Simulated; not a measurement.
Consider the substitution at a C–C bond: `FC(F)=C(F)C(F)(F)F` + `[OH][SnH3]` → `FC(F)(F)[O][SnH3]` + `FC=C(F)F`.

Computed with an electronic-structure code on PBE0-D4/def2-TZVP structures; ΔE is electronic, products minus reactants. CCSD(T)/CBS is the MP2 limit (def2-TZVPP, def2-QZVPP) plus CCSD(T) − MP2 in def2-TZVPP, frozen cores. DFT in def2-TZVPP. HSE06 is defined as in plane-wave codes. Elements past krypton have def2 core potentials. For Sn outer-core shells are correlated without core-valence functions, which leaves a few kJ/mol of doubt a bond.

| level | ΔE (eV) |
| --- | --- |
| B2PLYP | -0.53 |
| PBE | -0.47 |
| HSE06 | -0.53 |
| HF/CBS(def2) | -0.74 |

(1) What does CCSD(T)/CBS give? (An estimate is asked.)

Largest T1 diagnostic among the species: 0.014.

## Answers

(1) The calculation gave: -0.52 eV. The listed levels differ from it by -0.01, 0.05, -0.01, -0.22 eV.

From PBE to PBE0 (25 % exact exchange), in def2-TZVPP and without D4, ΔE moves by −0.06 eV. Leaving LDA and LC-ωPBE aside and taking each functional with its dispersion term where it has one, the values, not all of them listed here, spread over 0.18 eV, from BHLYP-D4 to revPBE-D4.

CCSD(T)/CBS has its own doubt, a few kJ/mol and more with outer-core shells, so smaller differences from it don't rank the levels.

Wall times of runs on species here (6 to 9 atoms): revPBE-D4/def2-TZVPP single point (4 runs), 0.65 to 5.5 s each on 2 to 4 threads, plus one NVIDIA H100 GPU for one of the runs; CCSD(T)/def2-QZVPP single point, 1.9 min on 4 threads. They ran on AMD EPYC 7R13 or Arm Neoverse V1 (where recorded). Some hosts and some GPUs were shared, so the times are rough. The program was a development build.
